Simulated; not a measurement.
All-electron atom: Bh3.5+ in 1s1.5 2s2 2p6 3s2 3p6 3d10 4s2 4p6 4d10 4f14 5s2 5p6 5d10 5f14 6s2 6p6 6d4 (fractional occupations, a model configuration). All-electron calculation, scalar-relativistic Kohn-Sham, r2SCAN, spin-unpolarised, spherical densities, finite nucleus; meta-GGA in the generalised Kohn-Sham scheme; Fermi nuclear charge, rms radius 5.97 fm (estimated from 0.836 A^(1/3) + 0.57 fm). Program: a radial shooting solver on a logarithmic mesh with Libxc functionals.

Radial electron density D(r) = 4 pi r^2 rho(r):

r (bohr),D(r) (e/bohr)
0.002092,81.83
0.002835,101.4
0.003812,118.1
0.005167,128.5
0.006946,128.8
0.009414,121.5
0.01266,119.0
0.01715,139.0
0.02306,183.2
0.03101,219.2
0.04202,206.7
0.0565,176.5
0.07657,198.8
0.1029,217.6
0.1395,162.4
0.1876,154.4
0.2542,161.4
0.3418,90.31
0.4632,65.30
0.6228,61.61
0.844,36.49
1.135,20.37
1.526,9.916
2.068,3.289
2.78,0.7526
3.768,0.08613
5.065,0.003630

D(r) has 5 maxima, at r = 0.00601, 0.0336, 0.0958, 0.227, 0.526 bohr, and minima at 0.0117, 0.0593, 0.165, 0.438 bohr, inside which lie 1.24, 10.12, 29.83, 62.17 electrons.

The run behind this took 0.21 s (wall time) on one thread (processor not recorded).
